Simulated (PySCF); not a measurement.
# Po³⁺ (polonium, charge +3) across methods

[Xe] 4f14 5d10 6s2 6p1, 2P determinant. Calculation: PySCF 2.14, in aug-cc-pwCVTZ-PP with ECP60MDF; a scalar-relativistic core potential.

| method | E (hartree) | mean ε 6s α (eV) | mean ε 6s β (eV) | mean ε 6p α (eV) | Σ⟨r²⟩ (bohr²) | ⟨S²⟩ |
| --- | --- | --- | --- | --- | --- | --- |
| TPSS | -235.8002 | -43.834 | -42.947 | -30.457 | 37.58 | 0.751 |
| PW91 | -235.9757 | -43.976 | -43.217 | -30.516 | 37.57 | 0.751 |
| BHandHLYP | -235.7694 | -46.594 | -45.210 | -32.715 | 37.68 | 0.752 |
| M06-L | -236.0255 | -43.574 | -42.868 | -30.009 | 37.49 | 0.751 |
| PBE0 | -235.8719 | -45.323 | -44.178 | -31.660 | 37.57 | 0.751 |
| UHF | -234.87722 | -48.537 | -46.124 | -34.562 | 37.85 | 0.755 |
| PBE | -235.8929 | -43.875 | -43.114 | -30.437 | 37.58 | 0.751 |
| r2SCAN | -235.9694 | -44.241 | -43.208 | -30.809 | 37.51 | 0.752 |

(1) Estimate the same row for LDA.

Energies and moments cover only the electrons outside the core potential. Spin-orbit coupling, absent here, splits the open shell strongly.

## Answers

(1) E (hartree) = -235.5403; mean ε 6s α (eV) = -44.283; mean ε 6s β (eV) = -43.634; mean ε 6p α (eV) = -30.586; Σ⟨r²⟩ (bohr²) = 37.62; ⟨S²⟩ = 0.750.
